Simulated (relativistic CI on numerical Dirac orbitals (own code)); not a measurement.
## Energy levels of Bh XV

Computed by Dirac-Coulomb-Breit CI, separate exchange-only KLI orbitals for each configuration, model QED (radiative potential, 1s self-energy scaled to tabulated hydrogen-like ionisation energies), unscaled Slater integrals (own radial code, finite nucleus).

Configurations in the expansion (outside the closed core [Xe] 4f14 5d10): 5f7 6s2 6p6, 5f9 6s2 6p4, 5f8 6s2 6p5, 5f8 6s 6p6, 5f9 6s 6p5, 5f6 6s2 6p6 7s, 5f8 6p6 7s, 5f6 6s2 6p6 8s. Levels of other configurations are missing.

| No. | Configuration | Term | J | E (cm⁻¹) | % | Lifetime (s) | jj configuration (%) |
| --- | --- | --- | --- | --- | --- | --- | --- |
| 1 | 5f9 6s2 6p4 | 8I° | 19/2 | 0.0 | 40 |  | 5f7/2^3 6p3/2^2 (73) |
| 2 | 5f9 6s2 6p4 | 6I° | 17/2 | 12426.9 | 37 | 1.07e-01 | 5f7/2^3 6p3/2^2 (73) |
| 3 | 5f9 6s2 6p4 | 6H° | 15/2 | 13089.6 | 42 | 4.81e+02 | 5f7/2^3 6p3/2^2 (72) |
| 4 | 5f9 6s2 6p4 | 6G° | 13/2 | 13397.9 | 34 |  | 5f7/2^3 6p3/2^2 (80) |
| 5 | 5f9 6s2 6p4 | 6H° | 15/2 | 17696.3 | 35 | 3.72e+00 | 5f7/2^3 6p3/2^2 (72) |
| 6 | 5f9 6s2 6p4 | 4G° | 11/2 | 23137.0 | 28 | 3.17e-01 | 5f7/2^3 6p3/2^2 (80) |
| 7 | 5f9 6s2 6p4 | 6G° | 13/2 | 23961.8 | 28 | 2.97e-01 | 5f7/2^3 6p3/2^2 (79) |
| 8 | 5f9 6s2 6p4 | 4D° | 7/2 | 24200.9 | 25 |  | 5f7/2^3 6p3/2^2 (86) |
| 9 | 5f9 6s2 6p4 | 6G° | 13/2 | 27347.4 | 29 | 8.92e-02 | 5f7/2^3 6p3/2^2 (66) |
| 10 | 5f9 6s2 6p4 | 4F° | 9/2 | 27728.8 | 27 | 3.13e+00 | 5f7/2^3 6p3/2^2 (81) |
| 11 | 5f9 6s2 6p4 | 4G° | 11/2 | 30704.8 | 24 | 3.24e-01 | 5f7/2^3 6p3/2^2 (75) |
| 12 | 5f9 6s2 6p4 | 8I° | 17/2 | 31952.0 | 35 | 9.11e-04 | 5f5/2^5 5f7/2^4 6p3/2^2 (73) |
| 13 | 5f9 6s2 6p4 | 2D° | 5/2 | 32498.8 | 16 | 4.63e-01 | 5f7/2^3 6p3/2^2 (84) |
| 14 | 5f9 6s2 6p4 | 4P° | 1/2 | 32878.9 | 30 |  | 5f7/2^3 6p3/2^2 (88) |
| 15 | 5f9 6s2 6p4 | 4F° | 9/2 | 33435.6 | 20 | 1.47e-01 | 5f7/2^3 6p3/2^2 (73) |
| 16 | 5f9 6s2 6p4 | 4G° | 11/2 | 34192.9 | 27 | 6.43e-02 | 5f7/2^3 6p3/2^2 (67) |
| 17 | 5f9 6s2 6p4 | 6H° | 15/2 | 34830.1 | 22 | 3.03e-03 | 5f5/2^5 5f7/2^4 6p3/2^2 (76) |
| 18 | 5f9 6s2 6p4 | 4D° | 7/2 | 38923.2 | 19 | 1.58e-01 | 5f7/2^3 6p3/2^2 (75) |
| 19 | 5f9 6s2 6p4 | 4D° | 5/2 | 39925.8 | 16 | 6.41e-02 | 5f7/2^3 6p3/2^2 (76) |
| 20 | 5f9 6s2 6p4 | 6H° | 13/2 | 40142.4 | 30 | 1.53e-03 | 5f5/2^5 5f7/2^4 6p3/2^2 (74) |
| 21 | 5f9 6s2 6p4 | 6P° | 3/2 | 41041.6 | 15 | 2.40e+00 | 5f7/2^3 6p3/2^2 (78) |
| 22 | 5f9 6s2 6p4 | 4D° | 7/2 | 42278.8 | 18 | 4.51e-02 | 5f7/2^3 6p3/2^2 (67) |
| 23 | 5f9 6s2 6p4 | 6G° | 11/2 | 42749.8 | 18 | 2.96e-03 | 5f5/2^5 5f7/2^4 6p3/2^2 (50) |
| 24 | 5f9 6s2 6p4 | 4L° | 19/2 | 43581.1 | 22 | 8.64e-04 | 5f5/2^5 5f7/2^4 6p3/2^2 (67) |
| 25 | 5f9 6s2 6p4 | 4I° | 15/2 | 43825.3 | 27 | 4.26e-03 | 5f7/2^3 6p3/2^2 (51) |
| 26 | 5f9 6s2 6p4 | 4F° | 9/2 | 43864.9 | 15 | 1.07e-02 | 5f5/2^5 5f7/2^4 6p3/2^2 (46) |
| 27 | 5f9 6s2 6p4 | 6G° | 11/2 | 45080.5 | 19 | 1.23e-03 | 5f5/2^5 5f7/2^4 6p3/2^2 (67) |
| 28 | 5f9 6s2 6p4 | 4D° | 5/2 | 46629.5 | 12 | 2.73e-02 | 5f7/2^3 6p3/2^2 (56) |
| 29 | 5f9 6s2 6p4 | 4F° | 7/2 | 47609.0 | 15 | 1.71e-02 | 5f7/2^3 6p3/2^2 (50) |
| 30 | 5f9 6s2 6p4 | 6H° | 13/2 | 48059.8 | 21 | 9.06e-04 | 5f5/2^5 5f7/2^4 6p3/2^2 (80) |
| 31 | 5f9 6s2 6p4 | 4F° | 9/2 | 48134.9 | 19 | 8.58e-03 | 5f7/2^3 6p3/2^2 (54) |
| 32 | 5f9 6s2 6p4 | 4I° | 15/2 | 49565.3 | 19 | 1.21e-03 | 5f7/2^3 6p3/2^2 (45) |
| 33 | 5f9 6s2 6p4 | 6F° | 3/2 | 49722.7 | 21 | 9.66e-03 | 5f5/2^5 5f7/2^4 6p3/2^2 (43) |
| 34 | 5f9 6s2 6p4 | 6F° | 5/2 | 50738.2 | 23 | 3.04e-03 | 5f5/2^5 5f7/2^4 6p3/2^2 (60) |
| 35 | 5f9 6s2 6p4 | 6G° | 11/2 | 50745.7 | 18 | 1.11e-03 | 5f5/2^5 5f7/2^4 6p3/2^2 (74) |
| 36 | 5f9 6s2 6p4 | 6D° | 9/2 | 50872.6 | 16 | 2.16e-03 | 5f5/2^5 5f7/2^4 6p3/2^2 (60) |
| 37 | 5f9 6s2 6p4 | 6I° | 17/2 | 51178.2 | 21 | 6.50e-04 | 5f5/2^5 5f7/2^4 6p3/2^2 (79) |
| 38 | 5f9 6s2 6p4 | 6D° | 7/2 | 51829.1 | 14 | 3.62e-03 | 5f5/2^5 5f7/2^4 6p3/2^2 (55) |
| 39 | 5f9 6s2 6p4 | 4F° | 3/2 | 52746.8 | 19 | 1.67e-02 | 5f7/2^3 6p3/2^2 (51) |
| 40 | 5f9 6s2 6p4 | 6L° | 21/2 | 52949.4 | 33 | 7.10e-03 | 5f5/2^5 5f7/2^4 6p3/2^2 (98) |
| 41 | 5f9 6s2 6p4 | 6F° | 1/2 | 52969.5 | 35 | 1.89e-02 | 5f5/2^5 5f7/2^4 6p3/2^2 (42) |
| 42 | 5f9 6s2 6p4 | 4F° | 9/2 | 53012.2 | 26 | 9.30e-03 | 5f5/2^5 5f7/2^4 6p3/2^2 (46) |
| 43 | 5f9 6s2 6p4 | 6H° | 15/2 | 53278.1 | 24 | 7.24e-04 | 5f5/2^5 5f7/2^4 6p3/2^2 (83) |
| 44 | 5f9 6s2 6p4 | 6G° | 13/2 | 54404.6 | 17 | 1.29e-03 | 5f5/2^5 5f7/2^4 6p3/2^2 (71) |
| 45 | 5f9 6s2 6p4 | 6N° | 25/2 | 55014.5 | 50 |  | 5f5/2^5 5f7/2^4 6p3/2^2 (90) |
| 46 | 5f9 6s2 6p4 | 4G° | 5/2 | 55094.3 | 14 | 1.64e-03 | 5f5/2^5 5f7/2^4 6p3/2^2 (66) |
| 47 | 5f9 6s2 6p4 | 4G° | 11/2 | 55163.5 | 22 | 2.88e-03 | 5f5/2^5 5f7/2^4 6p3/2^2 (56) |
| 48 | 5f9 6s2 6p4 | 4G° | 9/2 | 55585.6 | 11 | 2.00e-03 | 5f5/2^5 5f7/2^4 6p3/2^2 (66) |
| 49 | 5f9 6s2 6p4 | 4D° | 3/2 | 56565.9 | 21 | 2.74e-03 | 5f5/2^5 5f7/2^4 6p3/2^2 (65) |
| 50 | 5f9 6s2 6p4 | 6M° | 23/2 | 56792.9 | 39 | 1.25e+00 | 5f5/2^5 5f7/2^4 6p3/2^2 (94) |
| 51 | 5f9 6s2 6p4 | 4G° | 7/2 | 57074.1 | 12 | 1.90e-03 | 5f5/2^5 5f7/2^4 6p3/2^2 (58) |
| 52 | 5f9 6s2 6p4 | 6G° | 13/2 | 57218.3 | 12 | 8.37e-04 | 5f5/2^5 5f7/2^4 6p3/2^2 (75) |
| 53 | 5f9 6s2 6p4 | 6F° | 11/2 | 57808.1 | 22 | 1.64e-03 | 5f5/2^5 5f7/2^4 6p3/2^2 (66) |
| 54 | 5f9 6s2 6p4 | 4F° | 9/2 | 58249.6 | 14 | 1.31e-03 | 5f5/2^5 5f7/2^4 6p3/2^2 (72) |
| 55 | 5f9 6s2 6p4 | 4D° | 3/2 | 60369.0 | 26 | 4.33e-03 | 5f5/2^5 5f7/2^4 6p3/2^2 (65) |
| 56 | 5f9 6s2 6p4 | 4G° | 7/2 | 60783.5 | 13 | 1.67e-03 | 5f5/2^5 5f7/2^4 6p3/2^2 (70) |
| 57 | 5f9 6s2 6p4 | 4L° | 19/2 | 61222.8 | 34 | 1.47e-03 | 5f5/2^5 5f7/2^4 6p3/2^2 (90) |
| 58 | 5f9 6s2 6p4 | 4G° | 11/2 | 61500.9 | 19 | 2.34e-03 | 5f5/2^5 5f7/2^4 6p3/2^2 (56) |
| 59 | 5f9 6s2 6p4 | 4D° | 7/2 | 61502.7 | 14 | 2.23e-03 | 5f5/2^5 5f7/2^4 6p3/2^2 (56) |
| 60 | 5f9 6s2 6p4 | 4G° | 11/2 | 62252.3 | 14 | 8.94e-04 | 5f5/2^5 5f7/2^4 6p3/2^2 (81) |
| 61 | 5f9 6s2 6p4 | 4K° | 17/2 | 62278.3 | 37 | 4.28e-03 | 5f5/2^5 5f7/2^4 6p3/2^2 (93) |
| 62 | 5f9 6s2 6p4 | 6G° | 5/2 | 62602.4 | 15 | 1.99e-03 | 5f5/2^5 5f7/2^4 6p3/2^2 (73) |
| 63 | 5f9 6s2 6p4 | 4G° | 9/2 | 62963.3 | 17 | 1.15e-03 | 5f5/2^5 5f7/2^4 6p3/2^2 (66) |
| 64 | 5f9 6s2 6p4 | 4I° | 15/2 | 63250.5 | 19 | 1.60e-03 | 5f5/2^5 5f7/2^4 6p3/2^2 (81) |
| 65 | 5f9 6s2 6p4 | 4M° | 21/2 | 63646.8 | 39 | 1.78e-02 | 5f5/2^5 5f7/2^4 6p3/2^2 (93) |
| 66 | 5f9 6s2 6p4 | 6D° | 1/2 | 64441.7 | 27 | 1.47e-03 | 5f5/2^5 5f7/2^4 6p3/2^2 (81) |
| 67 | 5f9 6s2 6p4 | 4L° | 19/2 | 64662.3 | 38 | 1.05e-01 | 5f5/2^5 5f7/2^4 6p3/2^2 (90) |
| 68 | 5f9 6s2 6p4 | 4K° | 17/2 | 64958.9 | 24 | 1.96e-03 | 5f5/2^5 5f7/2^4 6p3/2^2 (90) |
| 69 | 5f9 6s2 6p4 | 4G° | 5/2 | 65127.9 | 14 | 1.75e-03 | 5f5/2^5 5f7/2^4 6p3/2^2 (63) |
| 70 | 5f9 6s2 6p4 | 8D° | 3/2 | 65705.8 | 18 | 1.80e-03 | 5f5/2^5 5f7/2^4 6p3/2^2 (52) |

Energies count from the lowest computed level; ° marks odd parity; lifetimes are radiative, by E1, M1, E2, M2 decay to levels of this space only; some are left blank where a channel outside the calculation adds to the decay or the decay crosses a small, uncertain gap. Filled j subshells are mostly left out of the jj labels.

The mean weight of the leading LS term, summed over parents, in these 70 levels is 23 %, and that of the leading jj configuration (from the same eigenvectors) 70 %, so jj coupling describes them better and the LS labels are nominal.

At this charge energies of transitions that change n are usually good to better than 1 %, and those within a shell (Δn = 0) to a few per cent. Terms inside the open d or f shell come out 10 to 20 % too wide with unscaled integrals. Levels and lines within the n = 5 or 6 shells can be off by up to 10 % or somewhat more, and those that change n by about 2 %, since core polarisation is missing. The computed lowest level isn't the tabulated ground level, which NIST ASD gives as 5f7 8S°7/2.

LS names give the leading component of a level, which can be under half, so a name can repeat, a term be missing and a line seem to break the LS rules.

Run time: the run behind this took 17 s of wall time on one thread (processor not recorded).
